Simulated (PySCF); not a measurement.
PySCF job for Si(H)(Cl)(OH)2 (ClH3O2Si), SMILES O[SiH](O)Cl, r2SCAN/def2-TZVPD. Geometry: PBE0-D3(BJ)/def2-SVP. One conformer was computed; it need not be the lowest.

```python
import numpy as np
from pyscf import gto, scf, dft, lo
from pyscf.data import radii
from pyscf.prop.polarizability import rks as pol

mol = gto.M(
    atom='''
    Si    0.15616971   -0.28136760    0.48429256
    O    -0.85582857   -1.56368613    0.34016522
    O    -0.56971268    0.88374528    1.39897127
    Cl    0.58494109    0.57405703   -1.35513468
    H     1.41357082   -0.80199213    1.05099052
    H    -1.77087991   -1.37813265    0.10655767
    H    -0.36873549    1.79982865    1.18655362
    ''',
    basis='def2-TZVPD',
    charge=0,
    spin=0,
    max_memory=1600,
    verbose=4,
)
mf = dft.RKS(mol, xc='r2scan').density_fit(auxbasis='def2-universal-jkfit')
mf.grids.level = 4
mf.conv_tol = 1e-10
mf.max_cycle = 100
mf.kernel()
mf.analyze()

# [left out here: the lines that compute and print the populations, bond orders and multipoles]
```

Program output:

```
[...]
MO #116 energy= 1.62766238737109   occ= 0
MO #117 energy= 1.66390390883728   occ= 0
MO #118 energy= 1.71879970144153   occ= 0
MO #119 energy= 1.75090461746362   occ= 0
MO #120 energy= 1.80892827908676   occ= 0
MO #121 energy= 1.84172956342706   occ= 0
MO #122 energy= 1.88769915371206   occ= 0
MO #123 energy= 1.90387174263943   occ= 0
MO #124 energy= 1.96136360994693   occ= 0
MO #125 energy= 1.97168712190358   occ= 0
MO #126 energy= 1.98395535868078   occ= 0
MO #127 energy= 1.98759224132379   occ= 0
MO #128 energy= 1.99890523208749   occ= 0
MO #129 energy= 2.03105253257336   occ= 0
MO #130 energy= 2.07047685541951   occ= 0
MO #131 energy= 2.07635461221513   occ= 0
MO #132 energy= 2.09138692739569   occ= 0
MO #133 energy= 2.13859180291908   occ= 0
MO #134 energy= 2.14935777239657   occ= 0
MO #135 energy= 2.16227452501451   occ= 0
MO #136 energy= 2.20876112864838   occ= 0
MO #137 energy= 2.26129128318265   occ= 0
MO #138 energy= 2.2703943519361    occ= 0
MO #139 energy= 2.29857748354178   occ= 0
MO #140 energy= 2.33915245896842   occ= 0
MO #141 energy= 2.43610472132729   occ= 0
MO #142 energy= 2.46519538425798   occ= 0
MO #143 energy= 2.47384919831582   occ= 0
MO #144 energy= 2.49714516168618   occ= 0
MO #145 energy= 2.5049616235799    occ= 0
MO #146 energy= 2.52510342215538   occ= 0
MO #147 energy= 2.58022288137859   occ= 0
MO #148 energy= 2.6292210810178    occ= 0
MO #149 energy= 2.72869143669178   occ= 0
MO #150 energy= 2.79676174125454   occ= 0
MO #151 energy= 2.88265040945462   occ= 0
MO #152 energy= 2.90938191591787   occ= 0
MO #153 energy= 2.93392818382586   occ= 0
MO #154 energy= 2.94796358673714   occ= 0
MO #155 energy= 3.0212464930057    occ= 0
MO #156 energy= 3.11298642875021   occ= 0
MO #157 energy= 3.15207207637476   occ= 0
MO #158 energy= 3.18639065353066   occ= 0
MO #159 energy= 3.54528066764756   occ= 0
MO #160 energy= 3.65980361891298   occ= 0
MO #161 energy= 3.96674434216408   occ= 0
MO #162 energy= 4.02285856095862   occ= 0
MO #163 energy= 5.21228894937947   occ= 0
MO #164 energy= 5.21861653940401   occ= 0
MO #165 energy= 5.25532754442154   occ= 0
MO #166 energy= 5.26369049872758   occ= 0
MO #167 energy= 5.29545303304537   occ= 0
MO #168 energy= 5.3127639021889    occ= 0
MO #169 energy= 5.36372267150214   occ= 0
MO #170 energy= 5.38341056861854   occ= 0
MO #171 energy= 5.50624678258423   occ= 0
MO #172 energy= 5.5297921664646    occ= 0
MO #173 energy= 5.5672496907087    occ= 0
MO #174 energy= 5.59515050239985   occ= 0
MO #175 energy= 6.28070964340208   occ= 0
MO #176 energy= 6.32867170729997   occ= 0
MO #177 energy= 6.37818349176103   occ= 0
MO #178 energy= 6.51378987334227   occ= 0
MO #179 energy= 6.53440289600586   occ= 0
MO #180 energy= 6.58057477839052   occ= 0
MO #181 energy= 6.63312577470744   occ= 0
MO #182 energy= 6.6613781815836    occ= 0
MO #183 energy= 6.70588948509095   occ= 0
MO #184 energy= 6.71462680036423   occ= 0
MO #185 energy= 6.78710792663409   occ= 0
MO #186 energy= 6.92800023222038   occ= 0
MO #187 energy= 7.14704616719573   occ= 0
MO #188 energy= 7.21598088803368   occ= 0
MO #189 energy= 7.24624986303632   occ= 0
MO #190 energy= 10.9239746223374   occ= 0
MO #191 energy= 10.932428585894    occ= 0
MO #192 energy= 11.1390496381121   occ= 0
MO #193 energy= 11.8121775493184   occ= 0
MO #194 energy= 25.4741706786123   occ= 0
MO #195 energy= 43.8345423510579   occ= 0
MO #196 energy= 43.8836149088451   occ= 0
 ** Mulliken pop on meta-lowdin orthogonal AOs  **
 ** Mulliken pop  **
pop of  0 Si 1s           1.99998
pop of  0 Si 2s           1.99975
pop of  0 Si 3s           0.87305
pop of  0 Si 4s           0.00517
pop of  0 Si 5s           0.00085
pop of  0 Si 6s           0.00055
pop of  0 Si 2px          1.99991
pop of  0 Si 2py          1.99991
pop of  0 Si 2pz          1.99990
pop of  0 Si 3px          0.67642
pop of  0 Si 3py          0.50924
pop of  0 Si 3pz          0.57220
pop of  0 Si 4px          0.00929
pop of  0 Si 4py          0.00820
pop of  0 Si 4pz          0.01013
pop of  0 Si 5px          0.00157
pop of  0 Si 5py          0.00264
pop of  0 Si 5pz          0.00128
pop of  0 Si 6px          0.00010
pop of  0 Si 6py          0.00016
pop of  0 Si 6pz          0.00005
pop of  0 Si 3dxy         0.01259
pop of  0 Si 3dyz         0.01487
pop of  0 Si 3dz^2        0.01231
pop of  0 Si 3dxz         0.01263
pop of  0 Si 3dx2-y2      0.01265
pop of  0 Si 4dxy         0.00287
pop of  0 Si 4dyz         0.00304
pop of  0 Si 4dz^2        0.00268
pop of  0 Si 4dxz         0.00239
pop of  0 Si 4dx2-y2      0.00334
pop of  0 Si 5dxy         0.00203
pop of  0 Si 5dyz         0.00153
pop of  0 Si 5dz^2        0.00096
pop of  0 Si 5dxz         0.00064
pop of  0 Si 5dx2-y2      0.00051
pop of  0 Si 4f-3         0.00114
pop of  0 Si 4f-2         0.00145
pop of  0 Si 4f-1         0.00107
pop of  0 Si 4f+0         0.00115
pop of  0 Si 4f+1         0.00069
pop of  0 Si 4f+2         0.00046
pop of  0 Si 4f+3         0.00075
pop of  1 O 1s            1.99995
pop of  1 O 2s            1.63875
pop of  1 O 3s            0.00239
pop of  1 O 4s            0.00143
pop of  1 O 5s            0.00045
pop of  1 O 6s            0.00011
pop of  1 O 2px           1.44804
pop of  1 O 2py           1.77012
pop of  1 O 2pz           1.84403
pop of  1 O 3px           0.00410
pop of  1 O 3py           0.00305
pop of  1 O 3pz           0.00447
pop of  1 O 4px           0.00110
pop of  1 O 4py           0.00174
pop of  1 O 4pz           0.00136
pop of  1 O 5px           0.00053
pop of  1 O 5py           0.00065
pop of  1 O 5pz           0.00077
pop of  1 O 3dxy          0.00418
pop of  1 O 3dyz          0.00309
pop of  1 O 3dz^2         0.00259
pop of  1 O 3dxz          0.00066
pop of  1 O 3dx2-y2       0.00283
pop of  1 O 4dxy          0.00070
pop of  1 O 4dyz          0.00074
pop of  1 O 4dz^2         0.00061
pop of  1 O 4dxz          0.00029
pop of  1 O 4dx2-y2       0.00061
pop of  1 O 5dxy          0.00035
pop of  1 O 5dyz          0.00021
pop of  1 O 5dz^2         0.00046
pop of  1 O 5dxz          0.00039
pop of  1 O 5dx2-y2       0.00054
pop of  1 O 4f-3          0.00012
pop of  1 O 4f-2          0.00008
pop of  1 O 4f-1          0.00012
pop of  1 O 4f+0          0.00021
pop of  1 O 4f+1          0.00023
pop of  1 O 4f+2          0.00011
pop of  1 O 4f+3          0.00036
pop of  2 O 1s            1.99995
pop of  2 O 2s            1.64358
pop of  2 O 3s            0.00282
pop of  2 O 4s            0.00135
pop of  2 O 5s            0.00037
pop of  2 O 6s            0.00011
pop of  2 O 2px           1.82660
pop of  2 O 2py           1.42491
pop of  2 O 2pz           1.81888
pop of  2 O 3px           0.00464
pop of  2 O 3py           0.00330
pop of  2 O 3pz           0.00414
pop of  2 O 4px           0.00133
pop of  2 O 4py           0.00105
pop of  2 O 4pz           0.00138
pop of  2 O 5px           0.00079
pop of  2 O 5py           0.00065
pop of  2 O 5pz           0.00079
pop of  2 O 3dxy          0.00209
pop of  2 O 3dyz          0.00272
pop of  2 O 3dz^2         0.00283
pop of  2 O 3dxz          0.00372
pop of  2 O 3dx2-y2       0.00205
pop of  2 O 4dxy          0.00040
pop of  2 O 4dyz          0.00050
pop of  2 O 4dz^2         0.00071
pop of  2 O 4dxz          0.00101
pop of  2 O 4dx2-y2       0.00060
pop of  2 O 5dxy          0.00043
pop of  2 O 5dyz          0.00048
pop of  2 O 5dz^2         0.00028
pop of  2 O 5dxz          0.00029
pop of  2 O 5dx2-y2       0.00070
pop of  2 O 4f-3          0.00029
pop of  2 O 4f-2          0.00010
pop of  2 O 4f-1          0.00019
pop of  2 O 4f+0          0.00014
pop of  2 O 4f+1          0.00005
pop of  2 O 4f+2          0.00019
pop of  2 O 4f+3          0.00026
pop of  3 Cl 1s           1.99999
pop of  3 Cl 2s           1.99978
pop of  3 Cl 3s           1.86683
pop of  3 Cl 4s           0.00219
pop of  3 Cl 5s           0.00072
pop of  3 Cl 6s           0.00023
pop of  3 Cl 2px          1.99994
pop of  3 Cl 2py          1.99994
pop of  3 Cl 2pz          1.99993
pop of  3 Cl 3px          1.91336
pop of  3 Cl 3py          1.86217
pop of  3 Cl 3pz          1.65391
pop of  3 Cl 4px          0.00201
pop of  3 Cl 4py          0.00127
pop of  3 Cl 4pz          0.00196
pop of  3 Cl 5px          0.00044
pop of  3 Cl 5py          0.00050
pop of  3 Cl 5pz          0.00068
pop of  3 Cl 6px          0.00021
pop of  3 Cl 6py          0.00023
pop of  3 Cl 6pz          0.00029
pop of  3 Cl 7px          0.00008
pop of  3 Cl 7py          0.00011
pop of  3 Cl 7pz          0.00027
pop of  3 Cl 3dxy         0.00112
pop of  3 Cl 3dyz         0.00672
pop of  3 Cl 3dz^2        0.00786
pop of  3 Cl 3dxz         0.00388
pop of  3 Cl 3dx2-y2      0.00089
pop of  3 Cl 4dxy         0.00032
pop of  3 Cl 4dyz         0.00053
pop of  3 Cl 4dz^2        0.00072
pop of  3 Cl 4dxz         0.00063
pop of  3 Cl 4dx2-y2      0.00033
pop of  3 Cl 5dxy         0.00020
pop of  3 Cl 5dyz         0.00021
pop of  3 Cl 5dz^2        0.00026
pop of  3 Cl 5dxz         0.00024
pop of  3 Cl 5dx2-y2      0.00023
pop of  3 Cl 4f-3         0.00002
pop of  3 Cl 4f-2         0.00020
pop of  3 Cl 4f-1         0.00059
pop of  3 Cl 4f+0         0.00041
pop of  3 Cl 4f+1         0.00027
pop of  3 Cl 4f+2         0.00017
pop of  3 Cl 4f+3         0.00003
pop of  4 H 1s            1.11404
pop of  4 H 2s            0.00436
pop of  4 H 3s            0.00123
pop of  4 H 2px           0.00354
pop of  4 H 2py           0.00145
pop of  4 H 2pz           0.00155
pop of  4 H 3px           0.00134
pop of  4 H 3py           0.00112
pop of  4 H 3pz           0.00100
pop of  5 H 1s            0.62074
pop of  5 H 2s            0.00614
pop of  5 H 3s            0.00549
pop of  5 H 2px           0.00125
pop of  5 H 2py           0.00212
pop of  5 H 2pz           0.00238
pop of  5 H 3px           0.00037
pop of  5 H 3py           0.00127
pop of  5 H 3pz           0.00065
pop of  6 H 1s            0.61559
pop of  6 H 2s            0.00653
pop of  6 H 3s            0.00557
pop of  6 H 2px           0.00262
pop of  6 H 2py           0.00115
pop of  6 H 2pz           0.00227
pop of  6 H 3px           0.00077
pop of  6 H 3py           0.00038
pop of  6 H 3pz           0.00090
 [note: PySCF takes these on meta-Lowdin orbitals]
 ** Mulliken atomic charges  **
charge of    0Si =      1.23788
charge of    1O =     -0.74253
charge of    2O =     -0.75664
charge of    3Cl =     -0.33286
charge of    4H =     -0.12964
charge of    5H =      0.35958
charge of    6H =      0.36422
Dipole moment(X, Y, Z, Debye): -0.73053,  1.09163,  0.27575
Mulliken charges [ 0.6866 -0.4417 -0.4585 -0.3342 -0.0596  0.2994  0.308 ] spin [0. 0. 0. 0. 0. 0. 0.]
lowdin charges [-0.0054 -0.1851 -0.1949  0.2789 -0.0067  0.0637  0.0496] spin [0. 0. 0. 0. 0. 0. 0.]
meta_lowdin charges [ 1.2379 -0.7425 -0.7566 -0.3329 -0.1296  0.3596  0.3642] spin [0. 0. 0. 0. 0. 0. 0.]
IAO charges [ 1.3548 -0.7955 -0.8096 -0.3536 -0.1629  0.3807  0.3861] spin [0. 0. 0. 0. 0. 0. 0.]
bond order Si1-O2: Mayer 1.164, Wiberg (Lowdin) 1.726
bond order Si1-O3: Mayer 1.129, Wiberg (Lowdin) 1.702
bond order O2-O3: Mayer 0.003, Wiberg (Lowdin) 0.242
bond order Si1-Cl4: Mayer 0.950, Wiberg (Lowdin) 1.857
bond order O2-Cl4: Mayer 0.030, Wiberg (Lowdin) 0.230
bond order O3-Cl4: Mayer 0.029, Wiberg (Lowdin) 0.260
bond order Si1-H5: Mayer 0.995, Wiberg (Lowdin) 0.767
bond order O2-H5: Mayer -0.000, Wiberg (Lowdin) 0.161
bond order O3-H5: Mayer 0.008, Wiberg (Lowdin) 0.139
bond order Cl4-H5: Mayer 0.036, Wiberg (Lowdin) 0.146
bond order Si1-H6: Mayer 0.051, Wiberg (Lowdin) 0.170
bond order O2-H6: Mayer 0.869, Wiberg (Lowdin) 1.200
bond order Si1-H7: Mayer 0.035, Wiberg (Lowdin) 0.172
bond order O3-H7: Mayer 0.875, Wiberg (Lowdin) 1.205
dipole / D [-0.7305  1.0916  0.2758] traceless quadrupole (Buckingham) / D A [[ 3.8411  1.5321  3.2623]
 [ 1.5321  1.2607  2.4156]
 [ 3.2623  2.4156 -5.1017]]
ESP charges [ 0.501  -0.5426 -0.5416 -0.2001 -0.011   0.4136  0.3808]
Isotropic polarizability 47.9412498613
Polarizability anisotropy 5.12661447205
 [note: PySCF forms this from the diagonal elements alone (xx 45.272, yy 47.427, zz 51.125 bohr^3); the off-diagonal ones (xy 1.272, xz -2.327, yz -2.839) are not zero in this frame, so the true, rotation-invariant anisotropy is larger]
```

The run converged.
